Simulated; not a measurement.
A nudged elastic band was laid between two geometries of GeH4O + H2 (8 atoms, charge 0, multiplicity 1).

Theory: RKS B3LYP-D4/def2-mTZVP.

```yaml
movable_images: 7
climbing_image: yes
spring: 5.0 eV/Å²
optimiser: quadratic models (default)
start_path: through a guess of the saddle point
force_threshold: 0.05 eV/Å
iteration_limit: 60
end_points: relaxed
```

First end point:

```xyz
8
Properties=species:S:1:pos:R:3
Ge -0.383 0.400 -0.183
O -0.230 -0.237 1.495
H -1.052 -0.191 2.001
H 1.017 0.202 -0.778
H -0.773 1.894 -0.145
H -1.453 -0.401 -0.958
H 2.108 -2.534 1.866
H 1.572 -2.018 1.839
```

Last end point:

```xyz
8
Properties=species:S:1:pos:R:3
Ge 0.449 0.034 -0.581
O -0.380 -0.687 2.517
H -1.273 -1.030 2.661
H 0.854 0.362 -2.033
H 0.369 1.340 0.220
H -0.919 -0.666 -0.603
H 1.509 -0.901 0.021
H 0.199 -1.338 2.937
```

What changes between the two ends?

Bonds broken: Ge1–O2, H7–H8. Bonds formed: Ge1–H7, O2–H8. GeH4O + H2 becomes GeH4 + H2O.

Give the energies along the band, and the barrier.

It converged. The highest image is number 4 of 0 to 8, 202.0 kJ/mol above the first end and 206.4 kJ/mol above the last; the last end lies 4.4 kJ/mol below the first. Neighbouring images differ by up to 1.7 eV, so the band resolves the path poorly. A vibrational analysis at the climbing image gives one clearly imaginary mode, 1449i cm⁻¹: a first-order saddle point. The orbitals stay closed-shell, which can raise the energy where a bond breaks towards radicals; this wasn't checked here.

| image | path coordinate (Å) | energy (kJ/mol) | Ge1–O2 (Å) | H7–H8 (Å) | Ge1–H7 (Å) |
| --- | --- | --- | --- | --- | --- |
| 0 | 0.00 | 0.0 | 1.80 | 0.74 | 4.36 |
| 1 | 0.90 | 0.3 | 1.80 | 0.74 | 4.02 |
| 2 | 1.79 | 2.1 | 1.80 | 0.74 | 3.41 |
| 3 | 2.69 | 38.0 | 1.83 | 0.75 | 2.60 |
| 4 | 3.59 | 202.0 | 2.04 | 1.11 | 1.98 |
| 5 | 4.71 | 40.8 | 2.90 | 1.64 | 1.56 |
| 6 | 5.84 | 1.7 | 3.77 | 2.20 | 1.54 |
| 7 | 6.97 | -2.0 | 3.42 | 2.65 | 1.54 |
| 8 | 8.10 | -4.4 | 3.29 | 3.23 | 1.54 |

What is the geometry of the highest image?


```xyz
8
Properties=species:S:1:pos:R:3:forces:R:3
Ge 0.097 -0.071 -0.066 0.01 0.01 -0.01
O 0.090 -0.178 1.969 -0.02 0.00 0.02
H -0.793 -0.250 2.373 0.01 0.01 0.01
H 1.469 0.278 -0.655 -0.01 0.00 0.01
H -0.711 1.256 0.052 0.01 -0.01 0.00
H -0.776 -1.029 -0.893 0.00 0.00 -0.01
H 0.895 -1.701 0.722 -0.01 0.01 0.00
H 0.535 -1.190 1.635 0.01 -0.01 -0.02
```

Run time: 6 min on 1 thread of Arm Neoverse V1, on a shared host, peak memory 0.14 GiB.
